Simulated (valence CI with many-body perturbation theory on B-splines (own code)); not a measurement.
## Lr²¹⁺: calculated level list

Calculated by configuration interaction combined with many-body perturbation theory (CI+MBPT): four valence electrons over a frozen Dirac-Fock core [Xe] 4f14 5d10, radial functions for each j: 7 s, 7 p, 7 d, 7 f, 4 g, 2 h, with the one-electron correlation potential Σ1 (screened to all orders), the two-electron term Σ2, the three-electron term Σ3, Breit, model QED; selected single and double excitations, second order for the rest, scaled by the run's own slope (own B-spline code, finite nucleus).

No measured levels were compared; by estimate terms of the open shell hold to a few per cent of their energy, and close levels can change places; configurations with another count of f electrons can be misplaced by thousands of cm⁻¹.

Levels 46 to 90 of 209, with energies above the lowest level, (5f5/2^2 6s^2) J=4. "Leading %" is the weight of the configuration and term that name the level; weights of strongly mixed levels are sums over their largest components and can fall short. In the jj column 3d3/2^4 stands for four electrons in 3d with j = 3/2. Lifetimes count E1, E2, E3, M1 and M2 decay at the calculated energies, and are blank where another channel may lead or the interval is too uncertain; long ones can be off by a factor of two.

```
No.  Configuration  Term  J  E (cm⁻¹)  Leading %                Leading jj   Second component  Lifetime
 46         5f3.6s   3D°  1    190110         55   5f5/2^2 5f7/2 6s (81 %)    28 % 5f3.6s 3P°    120 ns
 47         5f3.6s   3D°  2    190650         32   5f5/2^2 5f7/2 6s (56 %)    22 % 5f3.6s 1D°    774 ns
 48         5f3.6s   3I°  6    191170         48   5f5/2 5f7/2^2 6s (80 %)    26 % 5f3.6s 3K°   29.6 μs
 49         5f3.6s   3H°  5    193420         40   5f5/2 5f7/2^2 6s (87 %)    32 % 5f3.6s 5G°    936 ns
 50         5f3.6s   3H°  4    194080         40   5f5/2^2 5f7/2 6s (70 %)    30 % 5f3.6s 3G°    250 ns
 51         5f3.6s   3L°  8    195800         41   5f5/2 5f7/2^2 6s (39 %)    38 % 5f3.6s 5I°   1.78 ms
 52         5f3.6s   1G°  4    195870         30   5f5/2 5f7/2^2 6s (78 %)    26 % 5f3.6s 5F°    714 ns
 53      5f.6s2.6p    3D  3    198460         51   5f7/2 6s^2 6p1/2 (99 %)  31 % 5f.6s2.6p 3F    136 μs
 54         5f3.6s   3H°  6    200490         55   5f5/2 5f7/2^2 6s (82 %)    31 % 5f3.6s 3I°    930 ns
 55         5f3.6s   3D°  3    201110         40   5f5/2 5f7/2^2 6s (89 %)    20 % 5f3.6s 3G°    322 ns
 56         5f3.6s   3D°  2    201770         30   5f5/2 5f7/2^2 6s (63 %)    19 % 5f3.6s 3P°    238 ns
 57      5f.6s2.6p    3G  4    203070         42   5f7/2 6s^2 6p1/2 (99 %)  30 % 5f.6s2.6p 1G   94.8 μs
 58         5f3.6s   5D°  4    203620         43   5f5/2 5f7/2^2 6s (67 %)    15 % 5f3.6s 3H°    701 ns
 59         5f3.6s   1H°  5    205910         40   5f5/2 5f7/2^2 6s (86 %)    29 % 5f3.6s 3H°    637 ns
 60         5f3.6s   3I°  7    206180         50   5f5/2 5f7/2^2 6s (88 %)    40 % 5f3.6s 3L°   54.2 μs
 61         5f3.6s   5D°  4    206220         39   5f5/2 5f7/2^2 6s (69 %)    27 % 5f3.6s 3G°   2.63 μs
 62         5f3.6s   3S°  1    206610         38   5f5/2 5f7/2^2 6s (92 %)    29 % 5f3.6s 3D°    244 ns
 63         5f3.6s   3P°  0    207970         66   5f5/2 5f7/2^2 6s (98 %)    33 % 5f3.6s 5D°    455 ns
 64         5f3.6s   5G°  6    208720         38   5f5/2 5f7/2^2 6s (84 %)    31 % 5f3.6s 3I°    263 ns
 65         5f3.6s   3F°  3    210060         50   5f5/2 5f7/2^2 6s (95 %)    30 % 5f3.6s 3D°    406 ns
 66         5f3.6s   3H°  5    211390         30   5f5/2 5f7/2^2 6s (57 %)    26 % 5f3.6s 1H°    321 ns
 67         5f3.6s   3D°  2    214160         36   5f5/2 5f7/2^2 6s (85 %)    34 % 5f3.6s 1D°    193 ns
 68         5f3.6s   3D°  1    215550         34   5f5/2 5f7/2^2 6s (93 %)    21 % 5f3.6s 1P°    199 ns
 69         5f3.6s   3I°  7    215670         85   5f5/2 5f7/2^2 6s (97 %)     8 % 5f3.6s 3K°    192 ns
 70         5f3.6s   3G°  4    216950         36   5f5/2 5f7/2^2 6s (89 %)    34 % 5f3.6s 3H°    355 ns
 71         5f3.6s   3D°  2    218070         36   5f5/2 5f7/2^2 6s (94 %)    31 % 5f3.6s 5D°    153 ns
 72         5f3.6s   3L°  9    218170        100  5f5/2 5f7/2^2 6s (100 %)                      3.02 ms
 73         5f3.6s   3G°  5    221940         42   5f5/2 5f7/2^2 6s (92 %)    24 % 5f3.6s 3I°    411 ns
 74         5f3.6s   3D°  3    222370         31   5f5/2 5f7/2^2 6s (64 %)    24 % 5f3.6s 5D°    171 ns
 75         5f3.6s   1I°  6    222920         58   5f5/2 5f7/2^2 6s (87 %)    24 % 5f3.6s 3I°    390 ns
 76         5f3.6s   3L°  8    223370         50   5f5/2 5f7/2^2 6s (65 %)    28 % 5f3.6s 3K°   1.35 ms
 77         5f3.6s   3D°  1    226230         75   5f5/2 5f7/2^2 6s (82 %)    11 % 5f3.6s 3P°    128 ns
 78         5f3.6s   3D°  3    226700         38   5f5/2 5f7/2^2 6s (66 %)    36 % 5f3.6s 3F°    196 ns
 79         5f3.6s   3F°  2    228800         44   5f5/2 5f7/2^2 6s (86 %)    37 % 5f3.6s 3D°    108 ns
 80         5f3.6s   3G°  5    229020         64         5f7/2^3 6s (64 %)    13 % 5f3.6s 1H°    147 ns
 81         5f3.6s   1L°  8    231770         67   5f5/2 5f7/2^2 6s (61 %)    27 % 5f3.6s 3K°   1.04 ms
 82         5f3.6s   3G°  4    236080         57   5f5/2 5f7/2^2 6s (52 %)    28 % 5f3.6s 3F°    166 ns
 83         5f3.6s   1K°  7    237100         38         5f7/2^3 6s (88 %)    31 % 5f3.6s 3I°    980 ns
 84         5f3.6s   3F°  4    239890         72   5f5/2 5f7/2^2 6s (64 %)    15 % 5f3.6s 3G°    162 ns
 85         5f3.6s   3G°  3    240470         58   5f5/2 5f7/2^2 6s (67 %)    14 % 5f3.6s 3D°   57.8 ns
 86         5f3.6s   1G°  4    241920         29         5f7/2^3 6s (54 %)    29 % 5f3.6s 3F°    161 ns
 87         5f3.6s   3H°  6    243170         52         5f7/2^3 6s (77 %)    24 % 5f3.6s 1I°    287 ns
 88         5f3.6s   3G°  5    243500         67   5f5/2 5f7/2^2 6s (67 %)    16 % 5f3.6s 3H°    191 ns
 89         5f3.6s   1D°  2    245630         30         5f7/2^3 6s (89 %)    27 % 5f3.6s 3P°    183 ns
 90         5f3.6s   1F°  3    248100         33   5f5/2 5f7/2^2 6s (62 %)    24 % 5f3.6s 3F°   25.7 ns
```

Where two levels of one J and parity lie close, their mixing, g and order are uncertain.

The calculation behind this took 7.3 min of wall time on one thread of Intel Xeon at 2.3 GHz. The host was shared, so the time is rough.
